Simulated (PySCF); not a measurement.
## Two-component Hartree-Fock for Fr⁶³⁺ (francium, charge +63)

Start: [Ar] 3d6; 3d3/2 filled at m_j = -3/2, -1/2, +1/2, +3/2; 3d5/2 filled at m_j = +3/2, +5/2. Calculated with PySCF 2.14 in an uncontracted even-tempered set (15 s from 21 bohr⁻², ratio 2.8; 13 p from 27 bohr⁻², ratio 2.8; 8 d from 27 bohr⁻², ratio 2.8; 3 f from 90 bohr⁻², ratio 3): generalised Hartree-Fock with the X2C-1e Hamiltonian and a Gaussian nucleus; one run each with spin-orbit coupling (SO) switched off, then screened by Boettger's factors.

| spinor shell | electrons | ε, spin-free (eV) | ε, screened SO (eV) | weight of nominal j (screened SO) | rms radius, screened SO (bohr) |
| --- | --- | --- | --- | --- | --- |
| 1s1/2 | 2 | -106172.5 | -106111.2 | 1.000 | 0.0166 |
| 2s1/2 | 2 | -23092.9 | -23070.3 | 1.000 | 0.0669 |
| 2p1/2 | 2 | -20232.4 | -22381.9 | 1.000 | 0.0563 |
| 2p3/2 | 4 | -20232.4 | -19424.6 | 1.000 | 0.0649 |
| 3s1/2 | 2 | -8615.6 | -8608.6 | 1.000 | 0.166 |
| 3p1/2 | 2 | -7779.9 | -8330.0 | 1.000 | 0.157 |
| 3p3/2 | 4 | -7779.9 | -7567.1 | 1.000 | 0.174 |
| 3d3/2 | 4 | -7093.7 | -7175.0 | 0.997 | 0.148 |
| 3d5/2 | 2 | -7093.7 | -7019.5 | 0.998 | 0.152 |

```tsv
quantity	spin-free	screened SO
E (hartree)	-20333.82535	-20396.62422
M_J	4	4
⟨J²⟩	20.000	20.002
⟨L²⟩	6.000	13.672
⟨S²⟩	6.000	2.750
```

Each row is a mean over spinors that exchange with the open shell spreads, by up to 46.647 eV (3p3/2).

Breit and QED terms are absent; they matter most for the inner s and p1/2 levels.

Densities and radii are taken from the X2C orbitals without a picture-change correction, which distorts them close to the nucleus.

Without spin-orbit coupling the j labels of p, d and f shells carry no meaning; the spin-free column gives the mean over the occupied spinors of each nl shell.

Time and hardware: of two timed runs behind this, the shorter took 6.7 s of wall time and the longer 18 s, on one thread of Arm Neoverse N1. The hosts were shared with other jobs. Work shared with other runs, such as the integrals, isn't counted.
